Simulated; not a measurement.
Question: The mean radii <r> (bohr) of the occupied orbitals of an atom or ion are listed with their occupations. All-electron calculation, scalar-relativistic Kohn-Sham, BLYP, spin-polarised, spherical densities, finite nucleus; Fermi nuclear charge, rms radius of each element as measured or else 0.836 A^(1/3) + 0.57 fm. Program: a radial shooting solver on a logarithmic mesh with Libxc functionals.

| orbital | occ. | <r> |
|---|---|---|
| 1s up | 1 | 0.01239 |
| 1s down | 1 | 0.01239 |
| 2s up | 1 | 0.05160 |
| 2s down | 1 | 0.05160 |
| 2p up | 3 | 0.04883 |
| 2p down | 3 | 0.04883 |
| 3s up | 1 | 0.1271 |
| 3s down | 1 | 0.1271 |
| 3p up | 3 | 0.1300 |
| 3p down | 2 | 0.1301 |

Name the element and its charge. Open shells, if any, are filled with parallel spins first.

Answer: Z = 98, californium, charge +81: Cf81+ in [Ne] 3s2 3p5. The 1s radius gives Z: for a bare nucleus <r> = (2 gamma + 1)/(2Z) with gamma = sqrt(1 - (Z/c)^2), 0.01223 bohr for Z = 98, and screening makes it slightly larger (0.01239 here). The occupations add up to 17, and the charge is Z minus that.

Cost: the calculation behind this took 0.11 s of wall time on one thread (processor not recorded).
